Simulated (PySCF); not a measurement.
C₃H₁₁B₂Cl₂N.
Structure used (PBE0-D3(BJ)/def2-SVP), in Å, numbered top down from 1:
```xyz
19
C3H11B2Cl2N angstrom
B     -0.3794    1.1927   -0.6549
N     -0.3816   -0.2728   -0.0333
C     -1.1876   -1.2055   -0.8362
C     -0.8726   -0.2650    1.3597
C      1.0858   -0.5629   -0.0876
B      1.7566    0.8908    0.1150
Cl     2.1172    1.3761    1.8393
Cl     3.0408    1.3498   -1.0648
H     -0.2167    1.1380   -1.8522
H     -1.2768    1.8929   -0.2348
H      0.6913    1.7636   -0.1580
H     -1.1234   -2.2184   -0.4115
H     -0.8153   -1.2091   -1.8672
H     -2.2350   -0.8736   -0.8354
H     -0.8005   -1.2786    1.7830
H     -0.2602    0.4206    1.9567
H     -1.9167    0.0719    1.3675
H      1.3101   -0.9350   -1.0961
H      1.3614   -1.3362    0.6461
```

Linear response at wB97X-D/def2-SVPD (PySCF, frozen core in the response, non-relativistic).

Static isotropic polarisability: 101.70 au (15.07 Å³), principal values 88.5, 101.8, 114.8 au.

(1) What is the polarisability at 1064 nm and at the sodium D line?

(2) What is the isotropic C6 coefficient between two such molecules, C6 = (3/π)∫α(iω)² dω?

(3) Which effective excitation energy ω̄ makes London's formula C6 = (3/4)α²ω̄ exact here?

(4) How anisotropic is the static polarisability, by Δα² = ½[(α1 − α2)² + (α2 − α3)² + (α3 − α1)²]?

(5) What three-body coefficient follows from the one-pole estimate C9 = (3/4)·α·C6?

(6) What n − 1 at the D line would an ideal gas of it have at 273.15 K and 1 atm (2.6868 × 10¹⁹ cm⁻³), by n − 1 = 2π·N·α′?

(7) How many electrons N does the Slater–Kirkwood formula C6 = (3/4)·√N·α^(3/2) need to give this C6?

(8) The lowest 10 singlets have (eV, f): 7.10, 0.083; 7.27, 0.003; 7.72, 0.070; 7.81, 0.073; 8.07, 0.091; 8.08, 0.035; 8.11, 0.048; 8.39, 0.001; 8.46, 0.008; 8.53, 0.179. What share of the static polarisability do they carry in the sum over states α = Σ f/ω²?

(9) What molar refraction at the D line follows from R = (4π/3)·N_A·α′, with α′ the polarisability volume?

Results:

(1) 102.45 au at 1064 nm (+0.7 %), 104.23 au at 589.3 nm (+2.5 %). The rise at 589.3 nm is 3.35 times that at 1064 nm; a pure ω² law gives 3.26. The lowest singlet lies at 175 nm, shorter than both wavelengths.

(2) 4381 au (Eh·bohr⁶) by a ten-point quadrature over imaginary frequencies, which is 2620 eV·Å⁶ or 253 J·nm⁶/mol.

(3) ω̄ = 4·C6/(3α²) = 0.565 Eh = 15.4 eV. A one-pole form α(ω) = α/(1 − ω²/ω̄²) fitted to the 1064 nm value gives 13.5 eV. London's choice of the ionisation energy (10.12 eV, ΔSCF at the same level) gives C6 = 2890 au, 34 % too low.

(4) Δα = 22.8 au, or 0.22 of the isotropic value.

(5) 334000 au. This is an estimate from the two numbers above, not a computed integral.

(6) 26.08 × 10⁻⁴, a formal value whether or not that pressure can be reached.

(7) N = (4·C6/3)²/α³ = 32.4; the species has 80 electrons in all.

(8) 6.91 au, 6.8 % of α; the largest term, 1.82 au, is that of the state at 8.53 eV. Their oscillator strengths add up to 0.59. Higher states carry the rest.

(9) α′ = 15.45 Å³ gives R = 38.96 cm³/mol, for isolated, non-vibrating species.

One conformer stands for the species.

wB97X-D is run here without its empirical dispersion term; that term would change no orbital, density or response property at a fixed geometry.

The TDDFT wB97X-D/def2-SVPD run behind this (19 atoms in its input) took 17 min of wall time on one thread of Intel Xeon at 2.5 GHz, with a peak memory of 1.2 GiB. The host was shared, so the time is rough.
